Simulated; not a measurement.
All-electron atom: C III in 1s1.75 2s2 2p0.25 (fractional occupations, a model configuration). Calculated with a radial shooting solver on a logarithmic mesh with Libxc functionals: scalar-relativistic Kohn-Sham, r2SCAN, spin-polarised, spherical densities, finite nucleus; open shells are filled with parallel spins first; meta-GGA in the generalised Kohn-Sham scheme; Fermi nuclear charge, rms radius 2.4702 fm.

Radial electron density D(r) = 4 pi r^2 rho(r):

```
   r/bohr * D(r) (the largest magnitude, 5.61, reaches the edge; | marks zero)
  0.02525 |      *
  0.03083 |         *
  0.03766 |            *
    0.046 |                 *
  0.05664 |                       *
  0.06917 |                             *
  0.08449 |                                     *
   0.1032 |                                            *
    0.126 |                                                  *
    0.154 |                                                      *
    0.188 |                                                      *
   0.2297 |                                                 *
   0.2805 |                                        *
   0.3454 |                             *
   0.4218 |                  *
   0.5152 |            *
   0.6293 |           *
   0.7686 |             *
   0.9388 |                *
    1.147 |                 *
    1.401 |              *
    1.711 |         *
    2.106 |    *
    2.572 | *
    3.142 *
    3.838 *
    4.687 *
```

D(r) has 2 maxima, at r = 0.169, 1.08 bohr, and minima at 0.600 bohr, inside which lie 1.82 electrons.

The calculation behind this took 0.17 s of wall time on one thread (processor not recorded).
